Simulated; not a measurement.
Molecule: Mg2, net charge 0, singlet state. 
Structure (B3LYP-D3(BJ)/def2-TZVP minimum search):
```xyz
2

Mg     0.0000     0.0000    -1.8306
Mg     0.0000     0.0000     1.8306
```
Charge 0, spin multiplicity 1.

Property: atomisation energy (electronic, to ground-state atoms), in kcal/mol. Valence correlation only, unless marked. UHF or UKS for open shells. No spin-orbit coupling. No relativistic terms. The coupled-cluster limit lacks core correlation, which all-electron functionals hold. CBS(X,Y): correlation extrapolated as X^-3; Hartree-Fock from the larger set.

```csv
level,program,atomisation energy (kcal/mol)
HF/6-31G,unnamed code,-3.0
HF/6-31G*,unnamed code,-2.6
PBE-D4/def2-TZVPD,unnamed code + dftd4,5.2
r2SCAN-D3(BJ)/def2-TZVPD,unnamed code + dftd3,3.3
B2GP-PLYP-D4/def2-TZVPD,unnamed code + dftd4,0.8
"CCSD/CBS(def2-TZVPPD,def2-QZVPPD)",unnamed code,0.0
"CCSD(T)/CBS(def2-TZVPPD,def2-QZVPPD)",unnamed code,1.1
```

The Hartree-Fock reference is unstable (checked in the largest basis), which strains HF and MP2.
